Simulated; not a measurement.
Input (RI-MP2/def2-TZVPPD):
A basis named .json is the Basis Set Exchange file of that set.

Input:
```yaml
crystal:
  periodic: [false, false, false]
  atoms:
    - {symbol: Co, position_ang: [0.00000000, 0.00000000, 0.00000000]}
    - {symbol: I, position_ang: [-0.00000000, -0.00000000, -2.43103595]}
    - {symbol: I, position_ang: [0.00000000, 0.00000000, 2.43103595]}
basis:
  gaussian:
    orbitals: def2-TZVPPD.json
    fitting: {mean_field: def2-universal-jkfit, correlation: def2-TZVPPD-RIFIT.json}
total_charge: 1
magnetization: {spin_polarized: true, initial_magnetization: 4}
correlation: {method: mp2, electrons: outside_noble_gas}
```

End of the output:

```
integrals: 0.21 GiB planned
700 factors; integrals over basis functions are off by at most 5.5e-1 eV
625 factors; integrals over basis functions are off by at most 1.6e2 eV
mean field: 0.91 GiB planned
mean field evaluation 1: about -53648.9493 eV, gradient 1.6e2 eV
mean field evaluation 2: about -52986.7161 eV, gradient 3.4e2 eV
mean field evaluation 4: about -53705.2703 eV, gradient 5.7e1 eV
mean field evaluation 8: about -53723.7029 eV, gradient 4.5e0 eV
mean field evaluation 16: about -53723.7526 eV, gradient 8.9e-3 eV
mean field evaluation 32: about -53727.6506 eV, gradient 1.2e1 eV
mean field evaluation 64: about -53727.0515 eV, gradient 3.0e0 eV
mean field evaluation 96: about -53728.9583 eV, gradient 7.2e-1 eV
mean field evaluation 128: about -53728.4259 eV, gradient 1.4e-6 eV
mean field evaluation 160: about -53729.3668 eV, gradient 1.6e0 eV
mean field evaluation 192: about -53725.2804 eV, gradient 2.4e0 eV
mean field evaluation 224: about -53728.3125 eV, gradient 2.1e0 eV
mean field evaluation 256: about -53729.8253 eV, gradient 9.3e-2 eV
mean field evaluation 288: about -53729.7886 eV, gradient 5.5e-3 eV
mean field evaluation 320: about -53725.0216 eV, gradient 6.1e0 eV
mean field evaluation 352: about -53729.8224 eV, gradient 5.0e-1 eV
mean field evaluation 384: about -53723.7523 eV, gradient 1.6e-1 eV
mean field -53729.83168182 eV, -1974.5348949188 hartree, gradient 1.1e-6 eV, S^2 6.026191; 32 other end points of the search recorded, 0 dependent functions left out
27 core orbitals not correlated
reference -53729.83168182 eV, -1974.5348949188 hartree; 13, 9 occupied and 145, 149 virtual orbitals, 625 factors
second order -13.36685863 eV of doubles, -0.00000000 eV of singles
Total energy: -53743.19854045 eV, -1975.0261179131 hartree
```

This state (charge 1, quintet) is run at the relaxed geometry of the species with charge 0 and multiplicity 4.
